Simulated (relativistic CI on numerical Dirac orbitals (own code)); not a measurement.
**Crystal-field levels of Pa³⁺, 5f2**

Calculated by Dirac-Coulomb-Breit CI, separate exchange-only KLI orbitals for each configuration, QED by a radiative potential, valence Slater integrals scaled by 0.7, one configuration in a parametric crystal field (own radial code).

Field parameters in Wybourne normalisation; cubic f-shell fields have B⁴₄ = √(5/14) B⁴₀ and B⁶₄ = −√(7/2) B⁶₀. The field is a parameter set, without covalency.

S and J are read from ⟨S²⟩ = S(S + 1) and ⟨J²⟩ = J(J + 1) of each level; they are not fictitious spins.

D4h, B20 = -820, B40 = 5300, B44 = 3270, B60 = -920, B64 = -1310 cm⁻¹, the lowest 10 levels:

```csv
E (cm⁻¹),Degeneracy,Irrep,S,J
0.0,1,A1,0.93,3.99
485,2,E,0.93,4.01
699,1,B1,0.93,3.93
780,1,A2,0.93,4.02
1008,1,A1,0.92,3.95
1569,1,B2,0.95,3.93
1818,2,E,0.94,3.94
4239,2,E,0.97,4.04
4490,1,B2,0.97,4.01
4538,1,B1,0.97,3.58
```

Oh, B40 = 7310, B60 = 660 cm⁻¹, the lowest 16 levels:

```
E (cm⁻¹)  Degeneracy  Irrep     S     J
     0.0           1     A1  0.92  3.99
     794           3     T1  0.93  4.02
    1088           2      E  0.93  3.90
    2276           3     T2  0.95  3.86
    4519           3     T2  0.97  4.05
    4789           2      E  0.98  3.67
    4903           3     T1  0.98  4.94
    5803           3     T1  0.95  4.58
    6246           3     T2  0.95  3.68
    6536           1     A1  0.63  4.30
    6749           2      E  0.87  3.84
    7667           3     T1  0.76  4.56
    7900           3     T2  0.93  4.24
    7992           2      E  0.88  5.19
    8363           1     A2  1.00  4.16
    8813           3     T1  0.92  3.58
```

C2v, B20 = 1530, B22 = 320, B40 = 1560, B42 = 1080, B44 = 170, B60 = -760, B62 = 670, B64 = 660, B66 = 690 cm⁻¹, the lowest 16 levels:

```csv
E (cm⁻¹),Degeneracy,S,J
0.0,1,0.94,4.00
25.7,1,0.94,4.00
539,1,0.94,3.98
597,1,0.93,3.98
660,1,0.92,3.96
758,1,0.94,4.00
800,1,0.93,4.00
899,1,0.93,4.01
996,1,0.92,4.00
4065,1,0.98,4.27
4229,1,0.99,4.63
4315,1,0.97,3.53
4329,1,0.96,3.27
4415,1,0.94,2.44
4568,1,0.96,3.73
4656,1,0.94,2.40
```

D4h, B20 = -170, B40 = 4560, B44 = 610, B60 = -440, B64 = 1100 cm⁻¹, the lowest 16 levels:

```csv
E (cm⁻¹),Degeneracy,Irrep,S,J
0.0,1,A1,0.93,3.97
235,1,A2,0.93,4.01
241,1,A1,0.92,4.01
285,2,E,0.93,4.00
578,1,B1,0.95,3.95
1007,1,B2,0.93,3.97
1250,2,E,0.94,4.00
3907,1,B2,0.97,3.71
3967,2,E,0.96,3.74
4444,1,A2,1.00,4.97
4502,1,B1,0.96,3.06
4535,2,E,1.00,5.00
4583,1,A1,0.95,2.29
5043,2,E,0.96,3.80
5155,2,E,1.00,4.90
5181,1,B1,0.97,4.41
```

D3d, B20 = 430, B40 = -40, B43 = -1190, B60 = -1380, B63 = 1590, B66 = 160 cm⁻¹, the lowest 10 levels:

```csv
E (cm⁻¹),Degeneracy,Irrep,S,J
0.0,2,E,0.94,4.01
239,2,E,0.94,4.00
245,1,A1,0.91,4.00
339,1,A2,0.93,4.00
542,1,A1,0.94,4.00
561,2,E,0.93,4.00
3773,1,A1,0.96,3.36
4024,2,E,0.96,3.51
4077,2,E,0.95,2.91
4386,2,E,0.99,4.59
```

The next free-ion level lies 3899 cm⁻¹ above the lowest; the field splits the ground level into components whose J stays near 4 as long as their spread is small against that gap.

Levels of this model without a field, named by their leading LS term (the scale mimics covalency, so terms lie below those of the real free ion): 3H_4 0, 3F_2 3899, 3H_5 4251, 1G_4 6846, 3F_3 6999, 3H_6 8068, 3F_4 11926, 1D_2 14042 cm⁻¹.
